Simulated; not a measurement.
**Molecular dynamics of Cu18HS**

Input file:

```yaml
accuracy: low
crystal:
  lattice:
    - [5.105311, 0.0, 0.0]
    - [3.828983, 6.631993, 0.0]
    - [0.0, 0.0, 16.168469]
  atoms:
    - { symbol: Cu, position: [0.1666667, 0.1111111, 0.0618488] }
    - { symbol: Cu, position: [0.6666667, 0.1111111, 0.0618488] }
    - { symbol: Cu, position: [0.1666667, 0.4444444, 0.0618488] }
    - { symbol: Cu, position: [0.6666667, 0.4444444, 0.0618488] }
    - { symbol: Cu, position: [0.1666667, 0.7777778, 0.0618488] }
    - { symbol: Cu, position: [0.6666667, 0.7777778, 0.0618488] }
    - { symbol: Cu, position: [-0.17168178, 0.22913605, 0.18782499] }
    - { symbol: Cu, position: [0.33273969, 0.22388226, 0.18535453] }
    - { symbol: Cu, position: [-0.16281344, 0.55553053, 0.18763573] }
    - { symbol: Cu, position: [0.3322579, 0.55612496, 0.18646058] }
    - { symbol: Cu, position: [-0.16367696, 0.88569208, 0.18714994] }
    - { symbol: Cu, position: [0.3284243, 0.89298458, 0.18518332] }
    - { symbol: Cu, position: [-0.00570215, 0.00574779, 0.3085868] }
    - { symbol: Cu, position: [0.49547362, 0.00104129, 0.30765726] }
    - { symbol: Cu, position: [-0.00701466, 0.33240049, 0.31362392] }
    - { symbol: Cu, position: [0.49939942, 0.33667666, 0.31073832] }
    - { symbol: Cu, position: [-0.00669061, 0.67795954, 0.314652] }
    - { symbol: Cu, position: [0.48971322, 0.67681909, 0.30792514] }
    - { symbol: S, position: [0.13054681, 0.45667603, 0.4212232] }
    - { symbol: H, position: [0.4522291, 0.34147167, 0.42552146] }
basis:
  ecutwfc: 420.0
kpoints:
  mp_grid: { grid: [2, 2, 1] }
hamiltonian:
  xc: pbesol
scf:
  occupations: { method: fermi_dirac, width: 0.1 }
  lower_state_search: "off"
md:
  timestep: 0.5
  n_steps: 300
  ensemble: nvt_nose_hoover
  temperature: 1200.0
  initial_velocities: maxwell_boltzmann
  seed: 241191
  nose_hoover: { tau: 100.0, chain_length: 3 }
  constraints: [{ sites: [0, 1, 2, 3, 4, 5] }]
```

Command:

```bash
$ dft run input.yaml --threads 4 --pin off --max-ram 10240MiB --backend cpu --events-out ev --progress --plain --runs-dir out
```

It starts from a relaxed structure.

Output, in part (step lines):

```
md step     0: t =     0.00 fs  T =  1200.0 K  F+E_penalty+E_count = -119492.18018799 eV  E_kin = 2.171568 eV  conserved = -119490.00862001 eV  (13 SCF iters)
md step     1: t =     0.50 fs  T =  1199.6 K  F+E_penalty+E_count = -119492.17954903 eV  E_kin = 2.170931 eV  conserved = -119490.00861761 eV  (8 SCF iters)
md step     2: t =     1.00 fs  T =  1198.6 K  F+E_penalty+E_count = -119492.17759490 eV  E_kin = 2.168981 eV  conserved = -119490.00861436 eV  (8 SCF iters)
md step     3: t =     1.50 fs  T =  1196.8 K  F+E_penalty+E_count = -119492.17437040 eV  E_kin = 2.165760 eV  conserved = -119490.00861065 eV  (8 SCF iters)
md step     4: t =     2.00 fs  T =  1194.3 K  F+E_penalty+E_count = -119492.16992900 eV  E_kin = 2.161323 eV  conserved = -119490.00860693 eV  (8 SCF iters)
md step     5: t =     2.50 fs  T =  1191.2 K  F+E_penalty+E_count = -119492.16432530 eV  E_kin = 2.155723 eV  conserved = -119490.00860365 eV  (4 SCF iters)
md step     6: t =     3.00 fs  T =  1187.5 K  F+E_penalty+E_count = -119492.15760784 eV  E_kin = 2.149010 eV  conserved = -119490.00860117 eV  (5 SCF iters)
md step     7: t =     3.50 fs  T =  1183.2 K  F+E_penalty+E_count = -119492.14981353 eV  E_kin = 2.141220 eV  conserved = -119490.00859979 eV  (2 SCF iters)
[... lines left out ...]
md step   300: t =   150.00 fs  T =   782.0 K  F+E_penalty+E_count = -119490.63379231 eV  E_kin = 1.415057 eV  conserved = -119490.00849192 eV  (8 SCF iters)
```

The steps, from the saved trajectory:

```tsv
time (fs)	T (K)	potential energy less start (eV)	conserved less start (meV/atom)
0	1200	0.000	0.00
5	1167	0.060	0.00
10	1076	0.225	0.00
15	949	0.456	0.00
20	802	0.724	0.00
25	660	0.985	0.00
30	537	1.216	0.01
35	445	1.389	0.01
40	387	1.503	0.01
45	364	1.555	0.01
50	373	1.552	0.01
55	403	1.514	0.00
60	450	1.449	0.00
65	500	1.385	0.00
70	545	1.334	0.00
75	581	1.305	0.00
80	604	1.304	0.00
85	617	1.324	0.01
90	629	1.347	0.00
95	642	1.370	0.00
100	656	1.389	0.01
105	687	1.380	0.01
110	720	1.365	0.00
115	750	1.355	0.00
120	775	1.353	0.00
125	785	1.375	0.00
130	782	1.419	0.01
135	775	1.466	0.01
140	769	1.508	0.00
145	770	1.538	0.01
150	782	1.546	0.01
```

The run went to its last step. The conserved energy stayed within 0.0068 meV per atom of its start (net change 0.0064 meV per atom), so the integration is sound. The mean temperature of the second half is 41 % below the set value. A run of 0.15 ps of so small a system gives no equilibrium averages. Limits of this set-up: coarse k mesh, thin slab, slab without dipole correction, odd electron count without spin, a typed lattice constant that wasn't relaxed here, low accuracy level.

Mean squared displacements from the first frame to the last: Cu 0.06 Å², S 1.37 Å², H 4.20 Å².

Last frame:

```xyz
20
Lattice="5.1053 0.0000 0.0000 3.8290 6.6320 0.0000 0.0000 0.0000 16.1685" Properties=species:S:1:pos:R:3
Cu 1.276 0.737 1.000
Cu 3.829 0.737 1.000
Cu 2.553 2.948 1.000
Cu 5.105 2.948 1.000
Cu 3.829 5.158 1.000
Cu 6.382 5.158 1.000
Cu -0.062 1.573 3.274
Cu 2.510 1.687 3.251
Cu 1.277 3.944 2.813
Cu 3.730 3.764 3.176
Cu 2.648 6.048 2.974
Cu 5.229 5.997 3.215
Cu -0.041 0.309 5.135
Cu 2.642 0.242 5.164
Cu 1.086 2.660 5.242
Cu 3.719 2.423 5.113
Cu 2.380 4.557 5.081
Cu 4.949 4.696 5.139
S 1.555 3.716 7.205
H 1.610 2.355 7.286
```

The run took 14 min on 4 threads of Intel(R) Xeon(R) 6975P-C (Granite Rapids), with other jobs on the host, peak memory 2.4 GiB.
